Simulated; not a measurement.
A nudged elastic band was laid between two geometries of CH4BOSi (8 atoms, charge -1, multiplicity 1).

All numbers below come from UKS B3LYP-D4/def2-SVP.

| Property | Result |
| --- | --- |
| movable images | 5 |
| climbing image | yes |
| spring | 5.0 eV/Å² |
| optimiser | quadratic models (default) |
| start path | through a guess of the saddle point |
| force threshold | 0.05 eV/Å |
| iteration limit | 60 |
| end points | relaxed |

Initial state:

```xyz
8
Properties=species:S:1:pos:R:3
B -0.381 0.908 -0.208
C 0.457 0.510 0.947
O 1.118 0.155 1.841
Si -0.358 -1.118 -1.036
H -1.518 1.203 0.121
H 0.205 1.660 -0.969
H 1.163 -1.402 -0.945
H -0.687 -1.917 0.250
```

Final state:

```xyz
8
Properties=species:S:1:pos:R:3
B -0.419 0.853 -0.202
C 0.147 -0.449 0.271
O 0.477 -0.594 1.634
Si 0.824 -1.698 -0.884
H -0.838 1.049 -1.324
H -0.451 1.809 0.588
H 0.046 -1.214 -2.127
H 0.216 0.244 2.043
```

(1) What changes between the two ends?

(2) What energy profile does the band end with?

(3) What is the geometry of the highest image?

Answers

(1) Bonds broken: B1–Si4, Si4–H8. Bonds formed: C2–Si4, O3–H8.

(2) The run converged. The highest image is number 4 of 0 to 6, 2.73 eV above the first end and 1.72 eV above the last; the last end lies 1.01 eV above the first. A structure lower than the last end lies on the path between it and the top, so the climb from that side starts below the end, which may itself be a saddle point or a shallow side well. Neighbouring images differ by up to 1.7 eV, so the band resolves the path poorly. A vibrational analysis at the climbing image gives one clearly imaginary mode, 1539i cm⁻¹: a first-order saddle point. The orbitals stay closed-shell, which can raise the energy where a bond breaks towards radicals; this wasn't checked here. Limits of this set-up: an anion without diffuse functions, the dipole of an ion depends on the origin.

```
image  path coordinate (Å)  energy (eV)  B1–Si4 (Å)  Si4–H8 (Å)  C2–Si4 (Å)
    0                 0.00         0.00        2.19        1.55        2.69
    1                 1.53         0.18        2.24        1.55        2.81
    2                 3.07         0.27        2.31        1.55        2.66
    3                 4.60         0.99        2.66        1.51        1.96
    4                 6.14         2.73        2.87        1.80        1.84
    5                 7.83         1.00        2.95        2.62        1.82
    6                 9.52         1.01        2.92        3.56        1.83
```

(3) 
```xyz
8
Properties=species:S:1:pos:R:3:forces:R:3
B -0.434 1.292 -0.227 -0.02 0.01 0.00
C -0.176 -0.050 0.445 0.01 -0.03 0.03
O 0.057 -0.266 1.710 -0.01 0.03 -0.05
Si 0.801 -1.281 -0.512 0.00 0.02 0.00
H -1.061 1.341 -1.273 0.01 0.00 0.01
H -0.047 2.345 0.257 0.00 0.00 0.00
H 0.019 -1.920 -1.678 0.00 0.00 0.00
H 0.841 -1.461 1.278 0.00 -0.01 0.01
```

The run took 3.1 min on 2 threads of AMD EPYC 9B45 (Zen 5) (shared host), peak memory 0.25 GiB.
